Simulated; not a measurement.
Spin polarisation of the 4f5 shell in Pm. Start: [Xe] 4f(up 2.5, down 2.5) 6s2; electrons of 4f are moved from spin down to spin up, other shells keep equal spins. Method: non-relativistic Kohn-Sham, PBEsol, spin-polarised, spherical densities, point nucleus; computed with a radial shooting solver on a logarithmic mesh with Libxc functionals. Estimate the energy gained and the exchange splitting at a moment of 5 Bohr magnetons.

Answer. At moment 5 the spin-polarisation energy is -4.313 eV and the 4f exchange splitting 3.436 eV, that is 0.687 eV per Bohr magneton; E = -I m^2/4 would give I = 0.690 eV.

Of two timed runs behind this, the shorter needed 0.16 s of wall time and the longer 0.17 s, on one thread (processor not recorded).
